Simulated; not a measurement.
Steps of a relaxation of C$_{4}$H$_{2}$F$_{4}$, SMILES `C=C(F)C(F)=C(F)F` with RKS PBE0-D4/def2-TZVP.

```sh
$ dft run in.yaml --threads 8 --pin off --events-out ev --progress --plain --max-ram 18278MiB
```

```yaml
crystal:
  periodic: [false, false, false]
  atoms:
    - {symbol: C, position_ang: [1.487195, 0.171076, -1.197164]}
    - {symbol: C, position_ang: [0.717192, -0.269517, -0.184020]}
    - {symbol: F, position_ang: [1.134101, -1.253271, 0.636486]}
    - {symbol: C, position_ang: [-0.611522, 0.245131, 0.133421]}
    - {symbol: F, position_ang: [-1.061619, 1.223459, -0.677082]}
    - {symbol: C, position_ang: [-1.426761, -0.153690, 1.143439]}
    - {symbol: F, position_ang: [-2.618807, 0.377314, 1.345547]}
    - {symbol: F, position_ang: [-1.137188, -1.092382, 2.021281]}
    - {symbol: H, position_ang: [1.123960, 0.973572, -1.849881]}
    - {symbol: H, position_ang: [2.476349, -0.272891, -1.369228]}
basis:
  gaussian: {orbitals: def2-TZVP}
hamiltonian: {xc: pbe0, dispersion: d4}
relax: {f_tol: 0.005, max_steps: 150}
```

Positions (Å) and forces (eV/Å) along the path, 6 of 6 steps:

```xyz
10
step=1 energy=-15037.2608 eV
C     1.487    0.171   -1.197   -0.368   -0.284    0.564
C     0.717   -0.270   -0.184    0.447    0.280   -0.620
F     1.134   -1.253    0.636   -0.179    0.447   -0.376
C    -0.612    0.245    0.133   -0.597   -0.254    0.694
F    -1.062    1.223   -0.677    0.204   -0.461    0.390
C    -1.427   -0.154    1.143    0.408    0.244   -0.556
F    -2.619    0.377    1.346    0.692   -0.360   -0.056
F    -1.137   -1.092    2.021   -0.266    0.586   -0.492
H     1.124    0.974   -1.850    0.190   -0.438    0.360
H     2.476   -0.273   -1.369   -0.530    0.240    0.092
10
step=2 energy=-15037.3220 eV
C     1.474    0.169   -1.186   -0.084   -0.070    0.133
C     0.714   -0.266   -0.186    0.119    0.050   -0.133
F     1.132   -1.244    0.629   -0.057    0.139   -0.115
C    -0.608    0.241    0.135   -0.176   -0.052    0.177
F    -1.056    1.215   -0.669    0.064   -0.141    0.117
C    -1.413   -0.151    1.131    0.077    0.042   -0.102
F    -2.597    0.376    1.333    0.254   -0.138   -0.012
F    -1.131   -1.083    2.004   -0.121    0.212   -0.162
H     1.114    0.961   -1.832    0.063   -0.113    0.084
H     2.453   -0.268   -1.356   -0.138    0.069    0.015
10
step=3 energy=-15037.3271 eV
C     1.471    0.168   -1.183   -0.011    0.000    0.003
C     0.714   -0.264   -0.187   -0.005   -0.004    0.003
F     1.132   -1.239    0.626    0.001   -0.001    0.002
C    -0.607    0.239    0.137    0.015    0.004   -0.011
F    -1.053    1.210   -0.664   -0.005    0.007   -0.003
C    -1.409   -0.151    1.127    0.008   -0.012    0.009
F    -2.588    0.375    1.329    0.002   -0.005    0.004
F    -1.134   -1.079    2.000   -0.021    0.004    0.008
H     1.113    0.957   -1.828    0.007    0.005   -0.011
H     2.445   -0.267   -1.354    0.009    0.001   -0.005
10
step=4 energy=-15037.3272 eV
C     1.471    0.168   -1.184   -0.007    0.001    0.005
C     0.714   -0.265   -0.187    0.000    0.003    0.000
F     1.133   -1.239    0.626    0.001   -0.001    0.003
C    -0.606    0.239    0.138    0.003   -0.001   -0.002
F    -1.053    1.210   -0.664   -0.004    0.003    0.000
C    -1.409   -0.151    1.128    0.013   -0.008   -0.004
F    -2.588    0.375    1.329   -0.002    0.001    0.002
F    -1.136   -1.080    2.000   -0.010    0.001    0.005
H     1.114    0.956   -1.829    0.005    0.001   -0.005
H     2.446   -0.266   -1.354    0.002    0.000   -0.003
10
step=5 energy=-15037.3272 eV
C     1.470    0.168   -1.185   -0.009    0.006   -0.001
C     0.714   -0.263   -0.187    0.002    0.002   -0.004
F     1.135   -1.236    0.627   -0.003    0.000    0.003
C    -0.606    0.239    0.139    0.001   -0.001    0.001
F    -1.053    1.212   -0.661    0.000    0.002   -0.002
C    -1.410   -0.152    1.128    0.001   -0.003    0.003
F    -2.588    0.375    1.329   -0.001    0.001   -0.001
F    -1.139   -1.082    1.999    0.000    0.000    0.000
H     1.114    0.955   -1.832    0.003   -0.007    0.005
H     2.445   -0.267   -1.354    0.005    0.000   -0.004
10
step=6 energy=-15037.3272 eV
C     1.470    0.167   -1.185    0.001   -0.001    0.000
C     0.714   -0.263   -0.186    0.000    0.000    0.000
F     1.135   -1.235    0.628    0.000    0.000    0.000
C    -0.606    0.239    0.139    0.001    0.000   -0.001
F    -1.052    1.213   -0.661   -0.001    0.000    0.001
C    -1.410   -0.152    1.128    0.000    0.000    0.000
F    -2.588    0.376    1.328    0.000    0.000    0.000
F    -1.139   -1.083    1.999    0.000    0.000    0.000
H     1.113    0.954   -1.832    0.000    0.000    0.000
H     2.445   -0.267   -1.355   -0.001    0.001    0.000
```

It took 20 s on 8 threads of an Arm Neoverse V1 on a shared host, with 0.79 GiB of host memory at the peak.
